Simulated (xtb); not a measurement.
Relaxation of GeHCl3 (intended: bonds Ge1–Cl2, Ge1–Cl3, Ge1–Cl4, Ge1–H5; positions of Ge1 and Cl4 exchanged). Method: GFN2-xTB (xtb).

```bash
xtb start.xyz --gfn 2 --chrg 0 --uhf 2 --ohess vtight --cycles 600 --iterations 500
```

```xyz
5

Ge     0.954068    -1.820527     0.252087
Cl    -2.050938    -0.151574     0.242319
Cl     0.512881     0.911044    -1.788511
Cl     0.041555     0.075186     0.090511
H      0.542429     0.985943     1.203527
```

Output:

```
   -------------------------------------------------
          |                Calculation Setup                |
           -------------------------------------------------

          program call               : xtb start.xyz --gfn 2 --chrg 0 --uhf 2 --ohess vtight --cycles 600 --iterations 500
          coordinate file            : start.xyz


           -------------------------------------------------
          |                 G F N 2 - x T B                 |
           -------------------------------------------------

        Reference                      10.1021/acs.jctc.8b01176
      * Hamiltonian:
        H0-scaling (s, p, d)           1.850000    2.230000    2.230000
        zeta-weighting                 0.500000
      * Dispersion:
        s8                             2.700000
        a1                             0.520000
        a2                             5.000000
        s9                             5.000000
      * Repulsion:
        kExp                           1.500000    1.000000
        rExp                           1.000000
      * Coulomb:
        alpha                          2.000000
        third order                    shell-resolved
        anisotropic                    true
        a3                             3.000000
        a5                             4.000000
        cn-shift                       1.200000
        cn-exp                         4.000000
        max-rad                        5.000000


          ...................................................
          :                      SETUP                      :
          :.................................................:
          :  # basis functions                  41          :
          :  # atomic orbitals                  37          :
          :  # shells                           13          :
          :  # electrons                        26          :
          :  max. iterations                   500          :
          :  Hamiltonian                  GFN2-xTB          :
          :  restarted?                      false          :
          :  GBSA solvation                  false          :
          :  PC potential                    false          :
          :  electronic temp.          300.0000000     K    :
          :  accuracy                    1.0000000          :
          :  -> integral cutoff          0.2500000E+02      :
          :  -> integral neglect         0.1000000E-07      :
          :  -> SCF convergence          0.1000000E-05 Eh   :
          :  -> wf. convergence          0.1000000E-03 e    :
          :  Broyden damping             0.4000000          :
          :  net charge                          0          :
          :  unpaired electrons                  2          :
          ...................................................

 iter      E             dE          RMSdq      gap      omega  full diag
   1    -15.1308641 -0.151309E+02  0.105E+01    1.38       0.0  T
   2    -13.7519980  0.137887E+01  0.157E+01    4.68       1.0  T
   3    -15.7993704 -0.204737E+01  0.745E+00    0.86       1.0  T
   4    -15.7998521 -0.481627E-03  0.604E+00    0.89       1.0  T
   5    -15.8536808 -0.538288E-01  0.199E+00    0.88       1.0  T
   6    -15.8539184 -0.237564E-03  0.172E+00    0.89       1.0  T
   7    -15.8548199 -0.901507E-03  0.111E+00    0.88       1.0  T
   8    -15.8559634 -0.114351E-02  0.639E-01    0.87       1.0  T
   9    -15.8563185 -0.355132E-03  0.241E-01    0.87       1.0  T
  10    -15.8559251  0.393418E-03  0.495E-01    0.86       1.0  T
  11    -15.8563176 -0.392544E-03  0.249E-01    0.86       1.0  T
  12    -15.8564091 -0.914349E-04  0.437E-02    0.86       1.0  T
  13    -15.8564120 -0.286938E-05  0.305E-02    0.86       1.5  T
  14    -15.8564125 -0.502830E-06  0.203E-02    0.86       2.2  T
  15    -15.8564131 -0.626932E-06  0.348E-03    0.86      12.8  T
  16    -15.8564131 -0.120831E-07  0.139E-03    0.86      32.2  T
  17    -15.8564131 -0.153761E-08  0.108E-03    0.86      41.4  T
  18    -15.8564131  0.156177E-09  0.652E-04    0.86      68.6  T
  19    -15.8564131 -0.448223E-09  0.226E-04    0.86     197.7  T

   *** convergence criteria satisfied after 19 iterations ***

         #    Occupation            Energy/Eh            Energy/eV
      -------------------------------------------------------------
         1        2.0000           -1.1405467             -31.0359
       ...           ...                  ...                  ...
         8        2.0000           -0.4266632             -11.6101
         9        2.0000           -0.4263765             -11.6023
        10        2.0000           -0.4227762             -11.5043
        11        2.0000           -0.4215995             -11.4723
        12        1.9538           -0.3641506              -9.9090
        13        1.0462           -0.3583962              -9.7525
        14        1.0000           -0.3404200              -9.2633 (HOMO)
[...]
       ...                                ...                  ...
        37                          0.8593738              23.3848
      -------------------------------------------------------------
                  HL-Gap            0.0896743 Eh            2.4402 eV
             Fermi-level           -0.3150799 Eh           -8.5738 eV

     #   Z          covCN         q      C6AA      α(0)
     1  32 Ge       1.729     0.200   252.156    33.195
     2  17 Cl       0.806    -0.128   103.023    15.527
     3  17 Cl       0.806    -0.128   103.022    15.527
     4  17 Cl       0.963    -0.271   107.772    15.882
     5   1 H        0.844     0.326     0.642     1.256

 Mol. C6AA /au·bohr⁶  :       2203.841711
 Mol. C8AA /au·bohr⁸  :     122452.224523
 Mol. α(0) /au        :         81.387324


Wiberg/Mayer (AO) data.
largest (>0.10) Wiberg bond orders for each atom

 ---------------------------------------------------------------------------
     #   Z sym  total        # sym  WBO       # sym  WBO       # sym  WBO
 ---------------------------------------------------------------------------
     1  32 Ge   2.140 --     3 Cl   0.968     2 Cl   0.968     4 Cl   0.168
     2  17 Cl   1.208 --     1 Ge   0.968     3 Cl   0.234
     3  17 Cl   1.208 --     1 Ge   0.968     2 Cl   0.234
     4  17 Cl   1.030 --     5 H    0.854     1 Ge   0.168
     5   1 H    0.893 --     4 Cl   0.854
 ---------------------------------------------------------------------------

Topologies differ in total number of bonds
Writing topology from bond orders to xtbtopo.mol

molecular dipole:
                 x           y           z       tot (Debye)
 q only:        0.561       0.393       0.873
   full:        0.275       0.017       0.333       1.098
molecular quadrupole (traceless):
                xx          xy          yy          xz          yz          zz
 q only:       -4.267       0.191       4.234       2.787       6.069       0.033
  q+dip:       -3.229      -0.222       3.592       1.859       4.346      -0.362
   full:       -2.957      -1.169       3.952       1.833       3.500      -0.995

           -------------------------------------------------
          |                Geometry Summary                 |
           -------------------------------------------------

      molecular mass/u    :      179.9943036
   center of mass at/Å    :       -0.1542904      -0.6498373      -0.5342364
  moments of inertia/u·Å² :        0.2994704E+03   0.3138160E+03   0.5044274E+03
rotational constants/cm⁻¹ :        0.5629148E-01   0.5371821E-01   0.3341935E-01

 * 1 selected distances

     #   Z          #   Z                                           value/Å
     4  17 Cl       5   1 H                                       1.2904087 (max)

 * 1 distinct bonds (by element types)

   Z      Z             #   av. dist./Å        max./Å        min./Å
   1 H   17 Cl          1     1.2904087     1.2904087     1.2904087

           -------------------------------------------------
          |               Frequency Printout                |
           -------------------------------------------------
 projected vibrational frequencies (cm⁻¹)
eigval :       -0.00    -0.00    -0.00     0.00     0.00     0.00
eigval :       56.80    58.67    87.75   105.96   200.36   212.42
eigval :      261.57   276.25  2333.62
 reduced masses (amu)
   1: 39.40   2: 47.99   3: 39.61   4: 44.10   5: 44.33   6: 51.79   7: 36.44   8: 40.69
   9: 43.25  10: 48.24  11:  2.84  12:  3.53  13: 45.56  14: 50.35  15:  1.88
 IR intensities (km·mol⁻¹)
   1:  0.11   2:  0.02   3:  0.05   4:  0.03   5:  0.08   6:  0.01   7:  0.15   8:  1.07
   9:  0.63  10:  0.39  11: 22.37  12: 26.52  13: 12.23  14: 32.69  15:415.11
 Raman intensities (Ä⁴*amu⁻¹)
   1:  0.00   2:  0.00   3:  0.00   4:  0.00   5:  0.00   6:  0.00   7:  0.00   8:  0.00
   9:  0.00  10:  0.00  11:  0.00  12:  0.00  13:  0.00  14:  0.00  15:  0.00
 output can be read by thermo (or use thermo option).
 writing <g98.out> molden fake output.
 recommended (thermochemical) frequency scaling factor: 1.0
Molecule has the following symmetry elements: (sigma)
It seems to be the Cs point group
           -------------------------------------------------
          |             Thermodynamic Functions             |
           -------------------------------------------------

cs  symmetry found (for desy threshold:  0.10E+00) used in thermo

          ...................................................
          :                      SETUP                      :
          :.................................................:
          :  # frequencies                           9      :
          :  # imaginary freq.                       0      :
          :  linear?                             false      :
          :  only rotor calc.                    false      :
          :  symmetry                               cs      :
          :  rotational number                       1      :
          :  scaling factor                  1.0000000      :
          :  rotor cutoff                   50.0000000 cm⁻¹ :
          :  imag. cutoff                  -20.0000000 cm⁻¹ :
          :.................................................:

    mode    ω/cm⁻¹     T·S(HO)/kcal·mol⁻¹    T·S(FR)/kcal·mol⁻¹   T·S(vib)
   ------------------------------------------------------------------------
       1     56.80    -1.36115 ( 62.48%)    -1.01853 ( 37.52%)    -1.23262
       2     58.67    -1.34207 ( 65.47%)    -1.00894 ( 34.53%)    -1.22704
       3     87.75    -1.10602 ( 90.46%)    -0.88977 (  9.54%)    -1.08540
       4    105.96    -0.99629 ( 95.28%)    -0.83393 (  4.72%)    -0.98862
       5    200.36    -0.63499 ( 99.61%)    -0.64527 (  0.39%)    -0.63503
       6    212.42    -0.60310 ( 99.69%)    -0.62797 (  0.31%)    -0.60318
       7    261.57    -0.49232 ( 99.87%)    -0.56631 (  0.13%)    -0.49242
       8    276.25    -0.46416 ( 99.89%)    -0.55014 (  0.11%)    -0.46425
   ------------------------------------------------------------------------

   temp. (K)  partition function   enthalpy   heat capacity  entropy
                                   cal/mol     cal/K/mol   cal/K/mol   J/K/mol
 298.15  VIB   583.                 3226.791     14.125     22.569
         ROT  0.526E+06              888.752      2.981     29.159
         INT  0.307E+09             4115.544     17.106     51.728
         TR   0.234E+28             1481.254      4.968     41.451
         TOT                        5596.7978    22.0744    93.1788   389.8603

       T/K    H(0)-H(T)+PV         H(T)/Eh          T*S/Eh         G(T)/Eh
   ------------------------------------------------------------------------
    298.15    0.891906E-02    0.171055E-01    0.442723E-01   -0.271668E-01
   ------------------------------------------------------------------------

         :::::::::::::::::::::::::::::::::::::::::::::::::::::
         ::                  THERMODYNAMIC                  ::
         :::::::::::::::::::::::::::::::::::::::::::::::::::::
         :: total free energy         -16.109168352107 Eh   ::
         ::.................................................::
         :: total energy              -16.082001532173 Eh   ::
         :: zero point energy           0.008186387864 Eh   ::
         :: G(RRHO) w/o ZPVE           -0.035353207798 Eh   ::
         :: G(RRHO) contrib.           -0.027166819934 Eh   ::
         :::::::::::::::::::::::::::::::::::::::::::::::::::::

optimized geometry written to: xtbopt.xyz


           -------------------------------------------------
          | TOTAL ENERGY              -16.082001532173 Eh   |
          | TOTAL ENTHALPY            -16.064896079355 Eh   |
          | TOTAL FREE ENERGY         -16.109168352107 Eh   |
          | GRADIENT NORM               0.000350101498 Eh/α |
          | HOMO-LUMO GAP               2.440163226875 eV   |
           -------------------------------------------------
```

The relaxation converged (final gradient norm 0.00035 Eh/bohr, no imaginary frequencies), but not to GeHCl3: the intended Ge1–Cl4 and Ge1–H5 bonds are absent and H5 is bonded to Cl4, leaving a complex of GeCl2 and HCl. The run is for the triplet (`--uhf 2`); the ground state of GeHCl3 is a singlet.
